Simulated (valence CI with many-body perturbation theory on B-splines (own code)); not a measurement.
**Md⁹⁵⁺: key properties**

Calculated by relativistic CI+MBPT: four valence electrons over a frozen Dirac-Fock core [He], a basis of 11 s, 11 p, 9 d, 7 f, 5 g, 2 h, 1 i functions for each j, with the one-electron correlation potential Σ1 (screened to all orders), the two-electron term Σ2, the three-electron term Σ3, Breit, model QED; selected single and double excitations, second order for the rest (own B-spline code, finite nucleus).

No measured spectrum was set against this ion. As an estimate, large intervals hold to a few tenths of a per cent, small ones and those within an open d or f shell to about a per cent. Among the levels kept, up to 330 cm⁻¹ of a level comes from second order outside the variational space, and about a tenth of that is noise between levels of different J, which matters for small intervals.

Levels are named by their leading jj configuration (3d3/2^4 stands for four electrons in 3d with j = 3/2), which in mixed levels can hold well under half, so a name can repeat and another be missing.

Rates and lifetimes use the calculated energies. Strong lines usually hold to 10 to 20 %, long lifetimes can be off by a factor of two.

Task: What is the ground level?

Result: (2s^2 2p1/2^2) J=0, composition 67 % 2s2.2p2 3P + 33 % 2s2.2p2 1S.

Task: Where does the other parity begin?

Result: At (2s 2p1/2^2 2p3/2) J=2, 6917 eV.

Task: Name the longest-lived excited levels whose lifetime is computed, and their main decay.

Result: (2s^2 2p1/2 2p3/2) J=2 at 6415 eV lives 31.9 ps, mostly by E2 to (2s^2 2p1/2^2) J=0; (2s 2p1/2^2 2p3/2) J=2 at 6917 eV lives 12.8 ps, mostly by E1 to (2s^2 2p1/2 2p3/2) J=1.

Task: What is the ionisation energy?

Result: 39455 eV; NIST lists 39500 ± 400 eV (theoretical).

Task: Among levels below 31430 eV, which E1 lines absorb most strongly from the ground level?

Result: to (2s^2 2p1/2 3d3/2) J=1 at 0.04986 nm, f = 0.887; to (2s 2p1/2^2 2p3/2) J=1 at 0.1757 nm, f = 0.489; to (2s 2p1/2^2 3p1/2) J=1 at 0.05318 nm, f = 0.282.

Task: How well does LS coupling describe the low levels?

Result: Among the lowest 20 levels the leading LS term, summed over configurations, holds 69 % on average. For single configurations the figures are 69 % in LS and 100 % in jj coupling. Terms mix most in the J = 1 level at 7056 eV, where the leading one holds 32 %.

Task: What are the static dipole polarisabilities of the lowest levels?

Result: (2s^2 2p1/2^2) J=0 9.82e-06 bohr³, of which the core gives 4.29e-08.

The calculation behind this needed 4.1 min (wall time) on one thread of Intel Xeon Platinum 8259CL (Skylake/Cascade Lake). The host was shared with other jobs, which can slow a run.
